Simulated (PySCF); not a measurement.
**Where the electron goes**

Compound: C₅H₆NO₂S (charge +1).
Numbering: `[CH3:1][n+:2]1[cH:3][s:4][c:5]([O:6][CH:7]=[O:8])[cH:9]1` (hydrogens: H10, H11, H12 on C1; H13 on C3; H14 on C7; H15 on C9)

Cartesian coordinates in Å at the GFN2-xTB level; atoms count from 1:
```
atom  x, y, z in Å
C1    -2.1928    0.5668   -0.7841
N2    -1.1178   -0.1620   -0.1594
C3    -1.2749   -1.2536    0.5618
S4     0.1742   -1.8847    1.1688
C5     1.0393   -0.5859    0.3929
O6     2.3731   -0.5553    0.5349
C7     3.1288    0.4226   -0.0484
O8     2.6977    1.3033   -0.7106
C9     0.1799    0.2376   -0.2727
H10   -2.0289    0.6195   -1.8612
H11   -3.1432    0.0755   -0.5893
H12   -2.2291    1.5847   -0.3932
H13   -2.2335   -1.7034    0.7500
H14    4.1742    0.2283    0.2138
H15    0.4485    1.1146   -0.8368
```

The calculation used TDDFT PBE0/def2-SVPD, vertical, gas phase, core orbitals frozen in the response (PySCF 2.14.0, density-fitted response routines).

Kohn–Sham orbitals with the atoms that hold most of them (Löwdin shares over 4%, at most four atoms; ? is withheld):

| orbital | ε (eV) | atoms |
| --- | --- | --- |
| LUMO+2 | -4.86 | S4 59%, C5 15%, C3 11% |
| LUMO+1 | -5.12 | C9 21%, C7 16%, O8 16%, C5 13% |
| LUMO | -6.61 | ? |
| HOMO | ? | ? |
| HOMO-1 | -12.97 | O8 65%, C7 12%, O6 10%, H14 6% |
| HOMO-2 | -13.66 | S4 48%, N2 15%, C3 8%, C9 7% |
| HOMO-3 | -15.08 | O8 40%, O6 16%, C7 15%, C5 6% |

Q: Which atoms hold the HOMO, and with what shares?

A: C9 (bonded to C, N and H) 24%; C5 (bonded to C, O and S) 20%; O6 (bonded to 2 C) 17%; C3 (bonded to N, S and H) 16%. By element: carbon 61% or more, oxygen 17% or more.

Q: Give the leading atoms of the LUMO.

A: C3 (bonded to N, S and H) 31%; S4 (bonded to 2 C) 25%; N2 (bonded to 3 C) 19%; C5 (bonded to C, O and S) 10%. By element: carbon 42% or more, sulfur 25%, nitrogen 19%.

Q: What is the HOMO energy, and the HOMO–LUMO gap?

A: ε(HOMO) = -12.41 eV; the gap is 5.80 eV (0.2130 hartree).

Q: The HOMO–LUMO gap is 5.80 eV. Where does the response calculation put the lowest singlet, and from which orbitals?

A: S1 is at 5.02 eV (f = 0.132), 0.78 eV below the gap, made of HOMO→LUMO (97%). 

Q: One configuration dominates each of S1 and S2. Which, and how do the shares of the two leading atoms of either orbital change from the occupied to the empty one?

A: 
- S1 (5.02 eV, f 0.132), HOMO→LUMO (97%): C9 24% → at most 11%, C5 20% → 10%, C3 16% → 31%, S4 at most 17% → 25%
- S2 (5.24 eV, f 0.0006), HOMO-1→LUMO (81%): O8 65% → at most 11%, C7 12% → at most 11%, C3 at most 6% → 31%, S4 at most 6% → 25%

One conformer stands for the species.

The TDDFT PBE0/def2-SVPD run behind this (15 atoms in its input) took 43 s (wall time) on one thread of Arm Neoverse V1, with a peak memory of 0.96 GiB. The host was shared with other jobs.
